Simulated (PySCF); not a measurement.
Another site gives an ion 54034.45 eV lower (`O=[CH][GeH3]`) at the level PBE-D3(BJ)/def2-TZVP // TPSSh-D3(BJ)/def2-TZVP (PySCF).

```xyz
5

C      2.0108     0.0118    -0.0788
N      0.8339     0.0275    -0.0330
C     -0.5675    -0.0324     0.0249
O     -1.2594     0.9412     0.0211
H     -0.9330    -1.0665     0.0736
```

Charge 0, multiplicity 1.

Give the Mulliken and meta-Löwdin atomic charges from TPSSh-D3(BJ)/def2-TZVP (PySCF 2.14.0).


```tsv
atom	Mulliken (e)	meta-Löwdin (e)
C1	-0.18	-0.03
N2	0.07	-0.11
C3	0.17	0.35
O4	-0.19	-0.33
H5	0.13	0.12
```
